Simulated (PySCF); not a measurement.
Choosing a molecule for a target property.

Each SMILES stands for a single optimised conformer of the isolated species, non-relativistic unless stated; the electronic structure was computed with PySCF and density fitting.

Dipoles, sizes and rotational constants follow the conformer. The torsions of the flexible species, by atom-mapped SMILES:
- `[SiH3:1][O:2][c:3]1[cH:4][cH:5][cH:6][cH:7][n:8]1`: Si1–O2–C3–C4 180°
- `[CH3:1][S:2](=[O:3])(=[O:4])[CH2:5][CH:6]1[CH:7]=[CH:8]1`: C1–S2–C5–C6 -56°, S2–C5–C6–C7 -55°
- `[CH3:1][O:2][CH2:3][CH2:4][OH:5]`: C1–O2–C3–C4 180°, O2–C3–C4–O5 -63°, H–O5–C4–C3 51°
- `[Cl:1][CH2:2][Si@:3]1([Cl:4])[CH:5]=[CH:6][O:7]1`: Cl1–C2–Si3–Cl4 59°
- `[CH:1]#[C:2][CH2:3][S:4](=[O:5])(=[O:6])[CH2:7][CH3:8]`: C2–C3–S4–O5 72°, C3–S4–C7–C8 -61°

The conformers of `C=NC[SiH2][Si@@H](O)C=O` aren't listed.

Task: Wanted: lowest singlet excitation between 5.7 eV and 6.6 eV (TDDFT PBE0/def2-SVPD) and dipole moment above 4 D (PBE0/def2-SVPD), at GFN2-xTB geometries. Which candidate meets both?
A. `COCCO`
B. `[SiH3]Oc1ccccn1`
C. `C#C/P=C/F`
D. `CS(=O)(=O)CC1C=C1`

Result: D. Computed values:
| species | lowest singlet excitation | dipole moment |
| --- | --- | --- |
| C#C/P=C/F | 4.56 eV | 1.75 D |
| [SiH3]Oc1ccccn1 | 5.22 eV | 1.58 D |
| CS(=O)(=O)CC1C=C1 | 6.08 eV | 4.81 D |
| COCCO | 7.17 eV | 2.40 D |

Task: Wanted: smallest rotational constant above 1.5 GHz (GFN2-xTB) and HOMO–LUMO gap above 6.4 eV (PBE0/def2-SVPD), at GFN2-xTB geometries. Which candidate meets both?
A. `[SiH3]Oc1ccccn1`
B. `C#C/P=C/F`
C. `COCCO`
D. `ClC[Si@]1(Cl)C=CO1`
E. `CS(=O)(=O)CC1C=C1`

Result: C. Computed values:
| species | smallest rotational constant | HOMO–LUMO gap |
| --- | --- | --- |
| ClC[Si@]1(Cl)C=CO1 | 0.838 GHz | 6.56 eV |
| [SiH3]Oc1ccccn1 | 0.939 GHz | 6.19 eV |
| CS(=O)(=O)CC1C=C1 | 1.218 GHz | 7.25 eV |
| C#C/P=C/F | 1.850 GHz | 5.11 eV |
| COCCO | 2.448 GHz | 8.48 eV |

Task: Wanted: electronic spatial extent ⟨r²⟩ about the centre of nuclear charge below 1150 bohr² (PBE0/def2-SVPD) and lowest triplet excitation (Tamm–Dancoff) below 4.1 eV (TDA PBE0/def2-SVPD), at GFN2-xTB geometries. Which candidate meets both?
A. `COCCO`
B. `[SiH3]Oc1ccccn1`
C. `C#C/P=C/F`
D. `CS(=O)(=O)CC1C=C1`
E. `ClC[Si@]1(Cl)C=CO1`

Result: C. Computed values:
| species | electronic spatial extent ⟨r²⟩ about the centre of nuclear charge | lowest triplet excitation (Tamm–Dancoff) |
| --- | --- | --- |
| COCCO | 530 bohr² | 6.97 eV |
| C#C/P=C/F | 583 bohr² | 2.43 eV |
| CS(=O)(=O)CC1C=C1 | 1085 bohr² | 4.19 eV |
| [SiH3]Oc1ccccn1 | 1212 bohr² | 4.05 eV |
| ClC[Si@]1(Cl)C=CO1 | 1340 bohr² | 3.79 eV |

Task: Wanted: static isotropic polarisability above 100 au (PBE0/def2-SVPD) and HOMO energy above -7.5 eV (PBE0/def2-SVPD), at GFN2-xTB geometries. Which candidate meets both?
A. `C#C/P=C/F`
B. `C#CCS(=O)(=O)CC`
C. `[SiH3]Oc1ncccc1`
D. `C=NC[SiH2][Si@@H](O)C=O`
E. `CS(=O)(=O)CC1C=C1`

Result: D. Computed values:
| species | static isotropic polarisability | HOMO energy |
| --- | --- | --- |
| C#C/P=C/F | 61.5 au | -7.27 eV |
| CS(=O)(=O)CC1C=C1 | 81.3 au | -7.72 eV |
| C#CCS(=O)(=O)CC | 83.6 au | -8.03 eV |
| [SiH3]Oc1ncccc1 | 92.3 au | -7.07 eV |
| C=NC[SiH2][Si@@H](O)C=O | 107.3 au | -6.96 eV |

Time and hardware: 7 timed runs behind this (TDDFT PBE0/def2-SVPD; inputs of 7 to 17 atoms) needed 13 to 88 s of wall time each (median 48 s), on one thread of various Arm Neoverse and Intel Xeon processors (where recorded). Some hosts were shared with other jobs.
